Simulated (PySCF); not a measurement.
Zn(SMe)(SeH) (CH4SSeZn), SMILES C[S][Zn][SeH]. Atoms are numbered in the order given.

```xyz
8

Zn     0.0096     0.0959    -0.3008
S     -1.0313    -0.1050    -2.2006
C     -2.3141    -1.3312    -1.7538
H     -1.8810    -2.2910    -1.4397
H     -2.9072    -1.5067    -2.6622
H     -2.9911    -0.9596    -0.9721
Se     1.1075     0.2983     1.6981
H      0.2201     1.4059     2.0934
```

Coordinates come from a PBE0-D3(BJ)/def2-SVP optimisation. The structure was generated by enumeration; whether it is a known compound was not checked. The values are those of a single conformer.

All values below come from PBE/def2-TZVP (PySCF).

ESP charges are fitted to the potential on shells at 1.4 to 2.0 van der Waals radii. Atomic charges (e):

```json
[
 {"atom": "Zn1", "meta-Löwdin": "1.02", "Löwdin": "-0.18", "IAO": "1.15", "ESP fit": "0.46", "Mulliken": "0.25"},
 {"atom": "S2", "meta-Löwdin": "-0.51", "Löwdin": "0.26", "IAO": "-0.55", "ESP fit": "-0.34", "Mulliken": "-0.21"},
 {"atom": "C3", "meta-Löwdin": "…", "Löwdin": "-0.52", "IAO": "-0.51", "ESP fit": "-0.26", "Mulliken": "-0.34"},
 {"atom": "H4", "meta-Löwdin": "…", "Löwdin": "0.11", "IAO": "0.16", "ESP fit": "0.10", "Mulliken": "0.14"},
 {"atom": "H5", "meta-Löwdin": "…", "Löwdin": "0.12", "IAO": "0.17", "ESP fit": "0.17", "Mulliken": "0.14"},
 {"atom": "H6", "meta-Löwdin": "…", "Löwdin": "0.11", "IAO": "0.16", "ESP fit": "0.08", "Mulliken": "0.14"},
 {"atom": "Se7", "meta-Löwdin": "-0.59", "Löwdin": "0.03", "IAO": "-0.64", "ESP fit": "-0.32", "Mulliken": "-0.26"},
 {"atom": "H8", "meta-Löwdin": "…", "Löwdin": "0.07", "IAO": "0.07", "ESP fit": "0.10", "Mulliken": "0.13"}
]
```

Problem. Fill in the missing entries. (The exact figures need the calculation; the answer reports its results.)

Solution. 
- C3, meta-Löwdin: -0.40
- H4, meta-Löwdin: 0.13
- H5, meta-Löwdin: 0.14
- H6, meta-Löwdin: 0.13
- H8, meta-Löwdin: 0.08
